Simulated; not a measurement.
Coupled-cluster diagnostics for Si4C4⁻.

Geometry of the doublet (r2SCAN-D4/def2-SVPD):

Cartesian coordinates in Å:
```
Si -0.864 0.322 -1.757
Si -0.374 0.612 2.128
Si 1.114 -0.338 -2.848
Si -1.914 -0.952 0.180
C 1.249 0.395 0.159
C -1.476 -0.738 1.849
C 0.951 0.176 -1.139
C 1.313 0.522 1.429
```

Correlated methods freeze 24 core orbitals. In CCSD on the charge -1 doublet the largest single amplitude is 0.20, so its Hartree–Fock determinant may place the open shell otherwise than the density functionals do. At PBE0-D4/def2-TZVPD a triplet of charge 0 lies 0.07 eV below the restricted singlet at the same geometry. The structure comes from a short search, and lower isomers may exist.

(1) Estimate the CCSD(T) correlation energy, the shares of MP2 and (T), T1 and the reference's ⟨S²⟩ for: charge -1, doublet, own geometry in def2-SVPD; charge 0, singlet, vertical in def2-SVPD; and the rough time on 4 threads of Arm Neoverse V2 on a shared host.

Answers

(1) 
| state | basis | correlation (eV) | MP2 share (%) | (T) share (%) | T1 | ⟨S²⟩ (pure) | wall time | remarks |
| --- | --- | --- | --- | --- | --- | --- | --- | --- |
| charge -1, doublet, own geometry | def2-SVPD | -26.968 | 87.4 | 7.5 | 0.065 | 1.66 (0.75) | 3.1 min | large T1 (0.065), spin-contaminated (⟨S²⟩ 1.66) |
| charge 0, singlet, vertical | def2-SVPD | -27.543 | 89.3 | 8.2 | 0.063 | 0.00 (0.00) | 81 s | large T1 (0.063), restricted SCF unstable |
Customary marks for T1 are 0.02 (closed shells), 0.045 (open shells) and about 0.05 (3d metals). T1 exceeds 0.02 in 2 of 2 rows and 0.045 in 2; the higher it lies, the less the single-reference result can be trusted.
